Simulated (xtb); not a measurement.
HS2, charge -1, singlet, at a GFN2-xTB geometry (a state made from the parent by changing its charge), atoms displaced at random by about 0.05 Å a coordinate. Base run: GFN1-xTB (xtb).

The xtb input:
```
$ xtb mol.xyz --gfn 1 --chrg -1 --opt --json

# file mol.xyz
3

S      0.94644799    -0.39404571    -0.01196883
S     -0.90814585     0.48039497     0.01315913
H     -1.71335831    -0.49023094     0.00389898
```

Variants of this job, named by their change:

```tsv
change	ΔE vs base (mEh)	optimiser steps
base	0.000	6
opt level = extreme	0.000	7
opt level = crude	0.021	4
alpb = acetone	…	6
opt level = sloppy	0.000	5
opt level = tight	0.000	6
opt level = vtight	0.000	7
engine = lbfgs	0.000	-
engine = inertial	0.008	-
opt level = lax	0.000	6
```

**Question.** What belongs in the gaps?

**Answer.** 
- alpb = acetone, ΔE vs base (mEh): -77.936
